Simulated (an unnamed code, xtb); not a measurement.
System: CCl2 (charge 0, triplet). SMILES: Cl[C]Cl

Atoms: C1, Cl2, Cl3. Bonds: C1-Cl2, C1-Cl3.

Optimised bond lengths (Å) and angles (degrees) at several levels: GFN1-xTB with xtb; GFN2-xTB with xtb; SVWN5/def2-TZVP with the unnamed code; PBE/def2-TZVP with the unnamed code; r2SCAN/def2-TZVP with the unnamed code; wB97X-V/def2-TZVP with the unnamed code; MP2/def2-TZVP with the unnamed code.

```csv
coordinate,GFN1-xTB,GFN2-xTB,SVWN5/def2-TZVP,PBE/def2-TZVP,r2SCAN/def2-TZVP,wB97X-V/def2-TZVP,MP2/def2-TZVP
C1-Cl2,1.651,1.653,1.651,1.674,1.670,1.665,1.668
Cl2-C1-Cl3,131.6,128.3,129.2,128.9,128.5,128.5,127.8
```
